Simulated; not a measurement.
**Question.** Name a neutral molecule of C, O and H with LUMO energy (ωB97M-V/def2-TZVPP) between 2.25 and 2.55 eV and LUMO energy (B3LYP/def2-TZVPP) between -0.05 and 0.25 eV (PBE0-D4/def2-TZVP geometry).

**Answer.** `CC1(C)COC1=O` (2.28 eV, 0.01 eV); `C1=CCOC1` (2.45 eV, 0.07 eV); `CCC(C)C(=O)O` (2.34 eV, 0.01 eV); `CCOC(=O)C(C)CC` (2.37 eV, 0.20 eV); `CCOCOC(=O)CC` (2.31 eV, -0.05 eV). Other molecules can fit too; these were computed, each in one conformer that needn't be the lowest.

B3LYP here is the variant with VWN-RPA as its local correlation; programs differ in this.

Wall time of a run on species here: PBE0-D4/def2-TZVP vibrational analysis, 92 s. It ran on 4 threads of AMD EPYC 9R14. Shared host; development build.
